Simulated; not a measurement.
Gas-phase electronic energies from the program, PBE0-D4/def2-TZVP geometries. CBS: MP2 limit from def2 TZ/QZ plus the TZ coupled-cluster correction, frozen cores. This one scheme is used for every species. Functionals use def2-TZVPP. B3LYP here is the variant with VWN-RPA as its local correlation; programs differ in this. One conformer a species, not always the lowest.

Reaction (substitution at a C–Al bond): `C=[C](Cl)[AlH][SiH3]` + H–F → `C=C(F)Cl` + `[AlH2][SiH3]`

```
  level  ΔE (kJ/mol)
ωB97X-V         80.9
  B3LYP         77.2
```

(1) What does CCSD(T)/CBS give? (An estimate is asked.)

Largest T1 diagnostic among the species: 0.012.

Results:

(1) Computed: +105.8 kJ/mol. The listed levels differ from it by -24.9, -28.6 kJ/mol.

From PBE to PBE0 (25 % exact exchange), in def2-TZVPP and without D4, ΔE moves by +5.1 kJ/mol. The D4 term adds +10.6 kJ/mol with B3LYP and +6.1 kJ/mol with PBE0; it sums over pairs of atoms, weighted by their polarisabilities, and B3LYP, whose exchange is more repulsive, gets the larger term.

CCSD(T)/CBS has its own doubt, a few kJ/mol and more with outer-core shells, so smaller differences from it don't rank the levels.

Wall-clock times of runs on species here (2 to 11 atoms): PBE0-D4/def2-TZVPP single point (4 runs), 0.15 to 3.2 s each on 2 to 4 threads; PBE0-D4/def2-TZVP vibrational analysis (3 runs), 1.2 to 73 s each on 2 threads. The processor was Arm Neoverse V2 (where recorded). Some hosts were shared, so the times are rough. The program was a development build.
